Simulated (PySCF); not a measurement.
**Shieldings and the share of exact exchange**

Molecule: SMILES [GeH3][NH][GeH3], Ge2H7N.

Atoms are numbered as in `[GeH3:1][NH:2][GeH3:3]`; H(Xn) means a hydrogen on atom n.

GIAO shieldings (ppm, equivalent atoms averaged) in PySCF 2.14.0 with density-fitted response routines on the PBE0-D3(BJ)/def2-SVP geometry, basis pcSseg-2, gas phase, non-relativistic:

| functional | exact exchange (%) | σ(Ge1/Ge3) | σ(N2) |
| --- | --- | --- | --- |
| BLYP | 0 | 1378.2 | 257.9 |
| BP86 | 0 | 1389.0 | 264.8 |
| PBE | 0 | 1399.8 | 266.0 |
| B3LYP | 20 | 1426.4 | 268.3 |
| PBE0 | 25 | 1459.5 | 277.5 |
| BHandHLYP | 50 | 1498.0 | 280.5 |
| HF | 100 | 1612.7 | 295.5 |

(1) Fit each shielding as a line in the percentage of exact exchange.

(2) What does the line predict for mPW1PW91 (25 %), and what does the run give?

## Answers

(1) σ(Ge1/Ge3) = 1389.8 + 2.23 x (rms 8.5 ppm); σ(N2) = 263.8 + 0.33 x (rms 3.3 ppm). The functionals also differ in their semilocal parts, which the line can't hold; Hartree–Fock has no correlation at all.

(2) σ(Ge1/Ge3): 1445.5 predicted, 1453.3 computed; σ(N2): 272.1 predicted, 276.2 computed ppm.

Run times: 8 timed runs behind this (inputs of 10 atoms) needed 22 to 42 s of wall time each (median 32 s), on one thread of Arm Neoverse V1. Among them: HF/pcSseg-2 NMR shielding, 22 s; PBE0/pcSseg-2 NMR shielding, 31 s; BLYP/pcSseg-2 NMR shielding, 42 s; PBE/pcSseg-2 NMR shielding, 42 s. This isn't a like-for-like benchmark. The hosts were shared, so the times are rough.
